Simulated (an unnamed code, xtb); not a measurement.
One start relaxed at several levels (xtb for GFN2-xTB, else the unnamed code in def2-TZVP; correlated levels with the program's default frozen cores; the unnamed code runs restricted): disilylmethane (intended: SMILES [SiH3]C[SiH3]), flat 2D drawing taken as the geometry.

```xyz
11

Si    -0.1000     1.3966    -1.2821
C      0.0002    -0.0003     0.0001
Si     0.1004    -1.3971     1.2823
H     -0.1774     2.4761    -2.2729
H      1.2915     1.1442    -1.6659
H     -1.4913     1.6491    -0.8983
H     -1.0357     0.1877     0.2859
H      1.0357    -0.1881    -0.2855
H      0.1777    -2.4744     2.2712
H      1.4917    -1.6495     0.8985
H     -1.2931    -1.1443     1.6666
```
Charge 0, spin multiplicity 1.

MP2 started from a stationary point reached with B3LYP (VWN5)/def2-TZVP, without dispersion correction. The start has about D2h symmetry, which a relaxation tends to keep; saddle points are then followed down their imaginary modes, and whether a run stops on one can hang on numerical noise. Bonds are judged by distance (1.2 times the sum of covalent radii, 1.32 for bridging hydrogen, 1.5 where pieces are held stiffly; atoms across a flat four-ring of two O, N, S or halogen bridges, and doubly bridged s-block atoms, are not joined).

```
level                                          first stationary point  lowering from it (kcal/mol)  final structure  point group  C–Si bonds (Å)  C–H bonds (Å)  Si–H bonds (Å)  lowest mode (cm⁻¹)  rough cost (core-s, shared machine)
-------------------  ------------------------------------------------  ---------------------------  ---------------  -----------  --------------  -------------  --------------  ------------------  -----------------------------------
GFN2-xTB                                                      minimum                          0.0       same bonds          C2v           1.899          1.091  1.464 to 1.467                 102                                    -
B3LYP (VWN5)-D3(BJ)  saddle of order 4, 1589i, 1155i, 952i, 875i cm⁻¹                        200.1       same bonds          C2v           1.878          1.095  1.483 to 1.484                  75                                  500
MP2                  saddle of order 4, 1509i, 1082i, 986i, 786i cm⁻¹                        205.8       same bonds          C2v               …          1.095               …                  77      1000 (from a pre-relaxed start)
```

Estimate the withheld MP2 entries.


- MP2, C–Si bonds (Å): 1.875
- MP2, Si–H bonds (Å): 1.480

GFN2-xTB: The run left the plane of its flat start without a push: numerical noise or an electronic solution of lower symmetry broke it.
B3LYP (VWN5)-D3(BJ), MP2: So large a drop along so stiff a mode may mean that the electronic configuration changes on the way.
